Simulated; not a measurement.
All-electron atom: Np40+ in [Kr] 4d10 4f7.

Method: scalar-relativistic Kohn-Sham, PW91, spin-unpolarised, spherical densities, finite nucleus; Fermi nuclear charge, rms radius 5.7436 fm; computed with a radial shooting solver on a logarithmic mesh with Libxc functionals.

Energy parts (hartree):
part                       energy
total                 -27831.5557
kinetic                32984.8234
electron-nucleus      -67474.2126
Hartree                 7077.1245
exchange-correlation    -419.2910

Orbitals (lengths in bohr, moments of r in powers of bohr):
| orbital | occ. | eigenvalue (hartree) | <1/r> | <r^4> |
|---|---|---|---|---|
| 1s | 2 | -4432.181 | 125.0 | 1.850e-07 |
| 2s | 2 | -878.8906 | 29.48 | 0.00002518 |
| 2p | 6 | -737.8811 | 24.50 | 0.00002313 |
| 3s | 2 | -264.7232 | 10.90 | 0.0008730 |
| 3p | 6 | -225.5594 | 9.504 | 0.001041 |
| 3d | 10 | -192.2908 | 8.804 | 0.0007970 |
| 4s | 2 | -105.8828 | 4.943 | 0.01531 |
| 4p | 6 | -92.44574 | 4.394 | 0.02007 |
| 4d | 10 | -79.48988 | 4.038 | 0.02246 |
| 4f | 7 | -66.62038 | 3.762 | 0.01904 |
| 5s | 0 | -55.63844 | 2.629 | 0.1577 |
| 5p | 0 | -50.16836 | 2.393 | 0.2060 |

The highest occupied level is 4f at -1812.8 eV. For comparison, the ionisation energy in NIST's Atomic Spectra Database is 1820 eV (theoretical). In exact Kohn-Sham theory the highest level is minus the ionisation energy; the functional's error, spin-orbit coupling or QED terms that a run lacks, the filling of open shells and the uncertainty of a tabulated value can all part the two. The electron density at the nucleus is 7.455e+06 e/bohr^3 (large components only). The density falls to 0.001 e/bohr^3 at r = 0.98 bohr.

Beside tabulated values, note that spin-unpolarised runs miss the spin-polarisation part of the exchange energy of open shells, and scalar-relativistic runs lack spin-orbit coupling.

Cost: the calculation behind this took 0.13 s on one thread (processor not recorded).
